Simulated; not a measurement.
`[OH][Al]([SiH3])[SnH3]` + CH₃SH → `C[S][Al]([OH])[SiH3]` + `[SnH4]`  (cleavage of the Al–Sn bond)

Calculated with an electronic-structure code (gas phase, PBE0-D4/def2-TZVP geometries, no zero-point term in ΔE). CBS: MP2 limit from def2 TZ/QZ plus the TZ coupled-cluster correction, frozen cores. This one scheme is used for every species. Elements past krypton have def2 core potentials. For Sn outer-core shells are correlated without core-valence functions, which leaves a few kJ/mol of doubt a bond. One conformer a species, not always the lowest.

| species | MP2/def2-TZVPP energy (Eh) |
| --- | --- |
| `[OH][Al]([SiH3])[SnH3]` | -824.01742 |
| CH₃SH | -438.11556 |
| `C[S][Al]([OH])[SiH3]` | -1046.16502 |
| `[SnH4]` | -215.99516 |

**Question.** Work out ΔE.

**Answer.** ΔE = (-1046.16502) + (-215.99516) − (-824.01742) − (-438.11556) = -0.02720 Eh = -71.4 kJ/mol. CCSD(T)/CBS gives -63.5 kJ/mol.

Largest T1 diagnostic among the species: 0.014.

The D4 term adds −5.7 kJ/mol with B3LYP and −3.1 kJ/mol with PBE0; it sums over pairs of atoms, weighted by their polarisabilities, and B3LYP, whose exchange is more repulsive, gets the larger term. From PBE to PBE0 (25 % exact exchange), in def2-TZVPP and without D4, ΔE moves by −3.3 kJ/mol.

B3LYP here is the variant with VWN-RPA as its local correlation; programs differ in this.

Wall times of runs on species here (5 to 12 atoms): PBE0-D4/def2-TZVPP single point (4 runs), 0.35 to 3.9 s each; CCSD(T)/def2-TZVPP single point (4 runs), 1.4 s to 3.8 min each. They ran on 2 to 4 threads of various AMD EPYC, Arm Neoverse and Intel Xeon processors. The hosts were shared, and the program was a development build.
